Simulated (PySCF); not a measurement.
# Heteronuclear NMR

Structure with atom numbers: `[CH2:1]=[CH:2][Si@@H:3]1[CH2:4][C@H:5]1[N:6]([CH3:7])[CH3:8]`. Each H is labelled by its parent atom. Ha(C4) is cis to C2 on the ring; Ha(C1) is cis to Si3; Hb(C4) is trans to C2 on the ring; Hb(C1) is trans to Si3.

PySCF 2.14 calculation with σ from GIAO-PBE0/pcSseg-1 and geometry: GFN2-xTB; no relativistic terms, no solvent model, one conformer, fast rotation and ring inversion assumed for equivalent nuclei.

**Question.** Where does 29Si resonate?

**Answer.** 
```json
{"atoms": "Si3", "environment": "silicon bonded to 3 C, H, in a 3-membered ring", "σ (ppm)": "469.3", "δ (ppm)": "-105.8"}
```

Shieldings were converted by a linear fit to measured shifts: 29Si (scatter 8.9 ppm rms, 25.8 ppm with the 6 outliers that the fit left out vs TMS, solution or neat liquid). A few per cent of atoms miss by over 2 rms, more outside the fitted compound classes.

On a 300 MHz spectrometer 29Si resonates near 59.6 MHz, so 1 ppm is 59.6 Hz.

**Question.** Where does 15N resonate?

**Answer.** 
```json
{"atoms": "N6", "environment": "amine nitrogen", "σ (ppm)": "217.4", "δ (ppm)": "-348.4"}
```

Shieldings were converted by a linear fit to measured shifts: 15N (scatter 6.3 ppm rms vs CH3NO2, solution or neat liquid). Occasional misses reach two or three times the rms, and more in compound classes unlike the fitted ones.

On a 300 MHz spectrometer 15N resonates near 30.4 MHz, so 1 ppm is 30.4 Hz.

The PBE0/pcSseg-1 NMR shielding run behind this (21 atoms in its input) took 59 s on one thread of AMD EPYC 7R43, with a peak memory of 0.95 GiB. The host was shared, so the time is rough.
